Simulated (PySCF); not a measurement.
Level of theory: TPSSh-D3(BJ)/def2-TZVP // PBE-D3(BJ)/def2-SVP run with PySCF. Gas-phase values, no solvent. One relaxed conformer stands for a flexible species; it need not be the lowest. 

Reference species: [Au(H2O)(CN)] (neutral, multiplicity 1).

The coordination number is 2 and the HOMO comes out as -7.27 eV.

Changed species: [Au(CO)(H)] (L = CO, X = H; the reference has L = H2O, X = CN).

Give the shifts of the coordination number and HOMO.

the coordination number is nearly the same; the HOMO rises by 0.03 eV, to -7.24 eV.
